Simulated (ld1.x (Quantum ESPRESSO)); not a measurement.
**Pseudopotential generation for Am: RRKJ, PBEsol, fully relativistic.**

ld1.x (Quantum ESPRESSO) 7.5 input, shortened:

```
&input
   title='Am', zed=95., rel=2, dft='PBESOL', iswitch=3,
   config='[Rn] 5f7 6d0 7s2 7p0', rel_dist='average'
 /
 &inputp
   pseudotype=2, tm=.false., lloc=-2, rcloc=2.70,
   nlcc=.false.
 /
3
6S  1  0   2.00   0.00  2.10  2.10  0.0
6P  2  1   6.00   0.00  2.55  2.55  0.0
6D  3  2   0.00   0.00  3.75  3.75  0.0
 &test
   configts(1)='6s2 6p6 6d0 7s2 7p0'
 /
```

Open shells are filled in proportion to 2j + 1 (rel_dist='average').

Occupied shells without a wave of their own: 7s. They enter only through the test configuration that unscreens the potential.

All-electron outer shells of the reference configuration (PBEsol, scalar-relativistic, ld1.x):

| shell | level (eV) | outermost node (bohr) | outermost maximum (bohr) |
| --- | --- | --- | --- |
| 5d | -111.12 | 0.41 | 0.75 |
| 6s | -50.89 | 0.73 | 1.26 |
| 6p | -22.90 | 0.83 | 1.52 |
| 7s | -3.91 | 1.66 | 3.43 |
| 5f | -2.56 | 0.41 | 0.96 |
| 6d | -1.20 | 1.01 | 2.45 |
| 7p | -0.91 | 2.15 | 5.06 |

Question: Estimate the cutoffs (Ry, on a coarse ladder) from which the occupation-weighted sum of valence levels, in a spherical-Bessel basis at the reference potential, stays within 10 and 1 mRy of its value at 400 Ry.

Answer: 25 Ry and 35 Ry.

Question: What does a ghost test show?

Answer: No extra level below or beside the all-electron valence levels (s, p1/2, p3/2, d3/2, d5/2, f tested).

Question: Which valence shell sets the plane-wave cutoff?

Answer: 6s: its level needs 30 Ry to come within 1 mRy, against 18 Ry for 7s.

Question: Tests: 6s2 6p6 6d0 7s1 7p0; 6s2 6p6 6d0 7s0 7p0; 6s2 6p6 6d0 7s1.5 7p0; 6s2 6p6 6d1 7s0 7p0; 6s2 6p6 6d0.5 7s1.5 7p0; 6s1 6p6 6d0 7s2 7p0; 6s2 6p6 6d0 7s0 7p1. Which has the largest error in its energy relative to the reference configuration, and how large is it?

Answer: 6s1 6p6 6d0 7s2 7p0, with -855 meV (all-electron minus pseudo) on +55.88 eV.

The calculation behind this took 5.2 s on one thread (processor not recorded).
